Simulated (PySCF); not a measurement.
## Mayer bond orders and bond lengths

Ga(SbMe3)F3, C3H9F3GaSb.
Structure used (PBE0-D3(BJ)/def2-SVP), in Å, numbered top down from 1:
```xyz
17
C3H9F3GaSb angstrom
Ga    -0.0069    0.1446   -2.7286
Sb     0.0047   -0.0378   -0.0552
C      1.1542    1.4686    0.9254
C     -1.8949    0.1840    0.8898
C      0.7443   -1.8171    0.8645
H      1.0861    1.3465    2.0150
H      0.7687    2.4549    0.6329
H      2.2013    1.3852    0.6039
H     -2.3278    1.1486    0.5919
H     -2.5605   -0.6235    0.5557
H     -1.7803    0.1459    1.9817
H      0.1486   -2.6742    0.5221
H      1.7924   -1.9669    0.5708
H      0.6719   -1.7252    1.9569
F      1.7095    0.0532   -3.1129
F     -0.7471    1.7336   -2.9157
F     -0.9928   -1.2211   -3.2380
```

Bond orders from the PBE0/pcSseg-1 (pcSseg-2 on Ga, def2-TZVP on Sb) density (PySCF). Isolated species at its PBE0-D3(BJ)/def2-SVP geometry, gas phase. Atoms past krypton carry effective core potentials; spin–orbit coupling is left out. The calculation is non-relativistic apart from the core potentials, for gallium too.

(1) Set the Mayer orders of the bonds between heavy atoms beside their lengths.

(2) And the bonds to hydrogen?

(3) Sum the orders of all bonds at each heavy atom with more than one neighbour.

Results:

(1) 
| bond | length (Å) | Mayer order |
| --- | --- | --- |
| Ga1–Sb2 | 2.680 | 0.630 |
| Ga1–F15 | 1.761 | 0.887 |
| Ga1–F16 | 1.763 | 0.878 |
| Ga1–F17 | 1.760 | 0.893 |
| Sb2–C3 | 2.134 | 1.087 |
| Sb2–C4 | 2.133 | 1.085 |
| Sb2–C5 | 2.135 | 1.079 |

(2) C–H: 0.93 (9 bonds).

(3) Ga1 3.288, Sb2 3.881, C3 3.877, C4 3.876, C5 3.871. Orders between atoms that aren't bonded are not in these sums.

For a closed shell the Mayer order of atoms A and B is Σ (PS)μν (PS)νμ over the basis functions μ on A and ν on B, with P the density and S the overlap matrix.

Timing: the PySCF run behind this (17 atoms in its input) took 59 s (wall time) on one thread of Arm Neoverse V2, with a peak memory of 1.3 GiB. The host was shared, so the time is rough.
